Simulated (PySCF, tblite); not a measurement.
Isomers of C4H9ClSSi2, one GFN2-xTB conformer each. Single-point energies are computed at PBE0/pcSseg-1 (PySCF, gas phase, no added dispersion term), electronic only.

Question: Rank them by PBE0/pcSseg-1 energy, lowest first (kJ/mol).
A. `[CH:1]#[C:2][Si@H:3]([CH2:4][SiH2:5][Cl:6])[S:7][CH3:8]` with C2–Si3–C4–Si5 66°, Si3–C4–Si5–Cl6 -179°, C2–Si3–S7–C8 -55°
B. `[Cl:1][Si@:2]1([CH:3]2[CH2:4][CH2:5]2)[SiH2:6][CH2:7][S:8]1` with Cl1–Si2–C3–C4 179°
C. `[CH2:1]=[CH:2][C:3](=[CH2:4])[SiH2:5][S:6][SiH2:7][Cl:8]` with C1–C2–C3–C4 178°, C2–C3–Si5–S6 63°, C3–Si5–S6–Si7 40°, Si5–S6–Si7–Cl8 51°
D. `[CH3:1][C:2]#[C:3][SiH2:4][Si@H:5]([Cl:6])[S:7][CH3:8]` with C3–Si4–Si5–Cl6 56°, Si4–Si5–S7–C8 64°

Answer: C (0.0), B (4.5), A (74.0), D (80.1).

As drawn, the lowest has a C=C bond outside aromatic rings, which the highest lacks; the highest has a C≡C bond and an Si–Si bond, which the lowest lacks. Neighbours about 10 kJ/mol apart or less (C=CC(=C)[SiH2]S[SiH2]Cl and Cl[Si@]1(C2CC2)[SiH2]CS1; C#C[Si@H](C[SiH2]Cl)SC and CC#C[SiH2][Si@H](Cl)SC) can change places with a better method, another conformer or zero-point energy. GFN2-xTB itself gives, in the same order: 0.0, 80.7, 149.1, 115.8. Both levels put the same isomer lowest; measured from each level's own lowest isomer, the values differ by up to 76.2 kJ/mol (Cl[Si@]1(C2CC2)[SiH2]CS1: 80.7 against 4.5).

Question: Which frontier levels, dipoles and rotational constants go with these structures?

Answer: 
| SMILES | HOMO (eV, PBE0/pcSseg-1) | LUMO (eV) | dipole (D) | A, B, C (MHz) |
| --- | --- | --- | --- | --- |
| C=CC(=C)[SiH2]S[SiH2]Cl | -7.20 | -1.32 | 2.00 | 1288, 748.6, 642.1 |
| Cl[Si@]1(C2CC2)[SiH2]CS1 | -7.05 | -0.73 | 2.66 | 1076, 923.7, 712.5 |
| C#C[Si@H](C[SiH2]Cl)SC | -6.96 | -0.74 | 2.58 | 1971, 408.8, 356.5 |
| CC#C[SiH2][Si@H](Cl)SC | -6.89 | -0.64 | 2.93 | 1126, 603.8, 554.1 |

Question: What happens when harmonic zero-point energies from GFN2-xTB frequencies are added?

Answer: 
| SMILES | ZPE (kJ/mol) | electronic (kJ/mol) | with ZPE (kJ/mol) |
| --- | --- | --- | --- |
| C=CC(=C)[SiH2]S[SiH2]Cl | 290.8 | 0.0 | 0.0 |
| Cl[Si@]1(C2CC2)[SiH2]CS1 | 309.5 | 4.5 | 23.3 |
| C#C[Si@H](C[SiH2]Cl)SC | 290.3 | 74.0 | 73.5 |
| CC#C[SiH2][Si@H](Cl)SC | 292.2 | 80.1 | 81.5 |

The zero-point energies span 19.2 kJ/mol. The order is unchanged.

Question: As an exercise, what shares would exp(−E/RT) give at 298.15 K from these electronic energies alone (no entropy, no degeneracies)?

Answer: RT = 2.479 kJ/mol: C=CC(=C)[SiH2]S[SiH2]Cl 86.0 %, Cl[Si@]1(C2CC2)[SiH2]CS1 14.0 %, C#C[Si@H](C[SiH2]Cl)SC under 0.1 %, CC#C[SiH2][Si@H](Cl)SC under 0.1 %.

Wall-clock times with 17 atoms in the input: PBE0/pcSseg-1 NMR shielding in PySCF (4 runs), 78 s to 3.7 min each. They ran on one thread of Arm Neoverse N1 or Intel Xeon at 2.5 GHz. The hosts were shared, so the times are rough.
